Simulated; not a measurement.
Species: Li+. Configuration: 1s1 2p1 (not the ground configuration). Calculated with a radial shooting solver on a logarithmic mesh with Libxc functionals: scalar-relativistic Kohn-Sham, PBE, spin-unpolarised, spherical densities, point nucleus.

Radial electron density D(r) = 4 pi r^2 rho(r):

r (bohr),D(r) (e/bohr)
0.04113,0.1375
0.05023,0.1940
0.06086,0.2671
0.07434,0.3672
0.0908,0.4959
0.1109,0.6551
0.1355,0.8428
0.1641,1.041
0.2005,1.250
0.2448,1.431
0.2991,1.549
0.3653,1.569
0.4461,1.469
0.5406,1.269
0.6603,0.9962
0.8064,0.7256
0.985,0.5225
1.203,0.4162
1.469,0.3902
1.78,0.3945
2.175,0.3772
2.656,0.3112
3.244,0.2099
3.963,0.1114
4.84,0.04450
5.864,0.01324
7.163,0.002440
8.748,0.0002669

D(r) has 2 maxima, at r = 0.343, 1.79 bohr, and minima at 1.48 bohr, inside which lie 1.19 electrons.

Run time: the run behind this needed 0.05 s of wall time on one thread of Arm Neoverse N1. The host was shared, so the time is rough.
